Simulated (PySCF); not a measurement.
Atoms are numbered as in `[F:1][c:2]1[cH:3][cH:4][cH:5][cH:6][c:7]1[Cl:8]`. Hydrogens are named by the atom that carries them.

- shieldings: GIAO PBE0/pcSseg-1
- geometry from GFN2-xTB
- program: PySCF 2.14
- isolated molecule, no relativistic terms, one computed conformer

Referencing at the same level of theory: 13C (σ = 186.93 ppm) vs TMS.

Q: Do the 13C shifts follow the atomic charges (in e)? Tabulate both.

A: 
```tsv
atoms	hybridisation	δ (ppm)	σ para (ppm)	Hirshfeld	IAO	Mulliken	ESP-fitted
C2	sp2	168.8	-229	+0.08	+0.29	+0.47	+0.56
C6	sp2	137.5	-201	-0.05	-0.15	+0.05	+0.07
C4	sp2	133.4	-200	-0.04	-0.14	-0.06	-0.00
C7	sp2	133.2	-203	-0.00	-0.05	-0.35	-0.29
C5	sp2	129.6	-196	-0.05	-0.16	-0.08	-0.31
C3	sp2	122.8	-193	-0.06	-0.19	-0.15	-0.43
```

Correlation coefficients of δ with charge over these carbons: Hirshfeld +0.92, IAO +0.96, Mulliken +0.87, ESP-fitted +0.95; with the paramagnetic shielding -0.99. With so few points these coefficients are fragile. Charge is one influence among several: hybridisation and low-lying excitations act through the paramagnetic term.

Carbons that carry Cl, above all several Cl atoms, come out too deshielded, partly because spin–orbit coupling is missing. Shifts are as computed. Against solution values, carbons near 30 ppm lie about +3 ppm off and those near 130 ppm about +5 ppm; carbons on Cl a further +6 ppm. Of 1211 compounds with measured shifts, 218 miss one by over three times the rms of a fit or turn the order of signals round; such compounds aren't used in these exercises.

The PBE0/pcSseg-1 NMR shielding run behind this (12 atoms in its input) took 21 s (wall time) on one thread (processor not recorded).
